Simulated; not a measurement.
The numbers below are computed, except where a source is named.
All-electron atom: Db2+ in [Rn] 5f14 6d2 7s1.

Level of theory: Dirac Kohn-Sham, LDA (Slater exchange, Perdew-Wang correlation), spin-unpolarised, spherical densities, point nucleus; open shells are shared between the two j in proportion to 2j + 1 (a radial shooting solver on a logarithmic mesh with Libxc functionals).

Energy parts (Ry):
| part | energy |
|---|---|
| total | -79545.4455 |
| kinetic | 107704.9861 |
| electron-nucleus | -214882.6835 |
| Hartree | 28829.1184 |
| exchange-correlation | -1196.8665 |

Orbitals (lengths in bohr, moments of r in powers of bohr; r(90%) holds 90 % of the orbital's charge):
| orbital | occ. | eigenvalue (Ry) | r(90%) | <r^2> | <r> | small-component weight |
|---|---|---|---|---|---|---|
| 1s1/2 | 2 | -11885.86 | 0.0208 | 0.0001744 | 0.01101 | 1.76e-01 |
| 2s1/2 | 2 | -2342.952 | 0.0727 | 0.002512 | 0.04532 | 4.27e-02 |
| 2p1/2 | 2 | -2266.619 | 0.0621 | 0.001672 | 0.03590 | 4.29e-02 |
| 2p3/2 | 4 | -1709.103 | 0.0784 | 0.002826 | 0.04811 | 3.38e-02 |
| 3s1/2 | 2 | -616.2480 | 0.177 | 0.01645 | 0.1192 | 1.49e-02 |
| 3p1/2 | 2 | -581.9920 | 0.169 | 0.01457 | 0.1111 | 1.49e-02 |
| 3p3/2 | 4 | -449.1447 | 0.199 | 0.02057 | 0.1329 | 1.22e-02 |
| 3d3/2 | 4 | -398.6761 | 0.177 | 0.01517 | 0.1136 | 1.21e-02 |
| 3d5/2 | 6 | -374.2963 | 0.185 | 0.01672 | 0.1198 | 1.15e-02 |
| 4s1/2 | 2 | -169.8079 | 0.368 | 0.07452 | 0.2565 | 5.68e-03 |
| 4p1/2 | 2 | -153.9017 | 0.367 | 0.07317 | 0.2531 | 5.57e-03 |
| 4p3/2 | 4 | -117.0372 | 0.424 | 0.09819 | 0.2939 | 4.53e-03 |
| 4d3/2 | 4 | -93.01385 | 0.423 | 0.09443 | 0.2863 | 4.31e-03 |
| 4d5/2 | 6 | -86.70523 | 0.438 | 0.1018 | 0.2976 | 4.09e-03 |
| 4f5/2 | 6 | -55.03463 | 0.426 | 0.08967 | 0.2782 | 3.74e-03 |
| 4f7/2 | 8 | -53.23253 | 0.433 | 0.09298 | 0.2836 | 3.65e-03 |
| 5s1/2 | 2 | -41.72740 | 0.725 | 0.2966 | 0.5147 | 2.06e-03 |
| 5p1/2 | 2 | -34.99166 | 0.750 | 0.3132 | 0.5277 | 1.95e-03 |
| 5p3/2 | 4 | -24.96530 | 0.869 | 0.4207 | 0.6120 | 1.53e-03 |
| 5d3/2 | 4 | -15.39101 | 0.956 | 0.4944 | 0.6598 | 1.30e-03 |
| 5d5/2 | 6 | -13.93699 | 0.996 | 0.5365 | 0.6874 | 1.21e-03 |
| 5f5/2 | 6 | -3.12875 | 1.38 | 0.9389 | 0.8873 | 7.48e-04 |
| 5f7/2 | 8 | -2.88283 | 1.43 | 0.9982 | 0.9136 | 7.11e-04 |
| 6s1/2 | 2 | -7.46686 | 1.57 | 1.375 | 1.109 | 5.27e-04 |
| 6p1/2 | 2 | -5.33931 | 1.75 | 1.662 | 1.216 | 4.35e-04 |
| 6p3/2 | 4 | -3.64607 | 2.13 | 2.455 | 1.478 | 2.93e-04 |
| 6d3/2 | 0.8 | -1.46259 | 3.16 | 5.031 | 2.090 | 1.38e-04 |
| 6d5/2 | 1.2 | -1.35176 | 3.35 | 5.654 | 2.216 | 1.22e-04 |
| 7s1/2 | 1 | -1.54836 | 3.92 | 8.394 | 2.745 | 8.52e-05 |

The highest occupied level is 6d5/2 at -18.392 eV. Summed over all electrons, <r^2> = 60.10 bohr^2, which gives a Langevin (diamagnetic) susceptibility term of -47.6 x 10^-6 cm^3/mol. For comparison, the ionisation energy in NIST's Atomic Spectra Database is 23 eV (theoretical). In exact Kohn-Sham theory the highest level is minus the ionisation energy, but local and semilocal functionals leave it too shallow, through self-interaction and a potential that decays too fast; potentials with the right tail come closer.

Beside tabulated values, note that spin-unpolarised runs miss the spin-polarisation part of the exchange energy of open shells.

The run behind this needed 0.22 s of wall time on one thread of Arm Neoverse V2. The host was shared with other jobs, which can slow a run.
